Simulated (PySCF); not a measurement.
Computed XPS line lists of a few unrelated compounds.

Method used: delta-SCF UKS SCAN, pcX-2 on the ionised atom, pcseg-1 elsewhere, spin-free X2C (PySCF). Geometries: PBE0-D3(BJ)/def2-SVP; isolated species, one conformer each.

Line lists (1s up to Mg, 2p3/2 beyond, nothing for Br; areas count atoms within a level, one atom standing for each set equivalent by bonding):
1. C 1s: 291.42 eV; N 1s: 404.17 eV; Si 2p3/2: 105.67 (area 1), 106.19 (area 2), 106.30 (area 1) eV
2. C 1s: 290.26 eV; Si 2p3/2: 107.34 eV
3. C 1s: 291.09 (area 1), 291.47 (area 1), 292.36 (area 1), 294.07 (area 1) eV; N 1s: 406.61 eV

Structures:
A. `CN(C)[SiH2][SiH]([SiH3])[SiH3]`
B. `Br[SiH]1CC1`
C. `[C-]#[N+]CC#C`

Problem. Match each list to its structure.

Solution. 
- 1 = A: no other candidate has this set of levels. C 1s: 291.42 N-methyl carbon (×2); N 1s: 404.17 silicon-bound nitrogen; Si 2p3/2: 105.67 SiH silicon, 106.19 SiH3 silicon (×2), 106.30 SiH2 silicon.
- 2 = B: no other candidate has this set of levels. C 1s: 290.26 sp3 carbon bound to silicon (×2); Si 2p3/2: 107.34 SiH silicon.
- 3 = C: no other candidate has this set of levels. C 1s: 291.09 terminal alkyne carbon, 291.47 alkyne carbon, 292.36 isocyanide carbon, 294.07 sp3 carbon bound to nitrogen; N 1s: 406.61 isocyanide nitrogen.

2p3/2 and 2p1/2 are the ΔSCF energy of one spin-free 2p hole plus the eigenvalues of a spin–orbit and ligand-field matrix of the shell. 2 of these hole states are spin-contaminated (⟨S²⟩ up to 0.87, against 0.75; counted from 0.85) and less certain.

Cost: 3 timed runs behind this (inputs of 8 to 22 atoms) needed 16 to 77 s of wall time each, on one thread of Arm Neoverse V1 (where recorded). Some hosts were shared, so the times are rough.
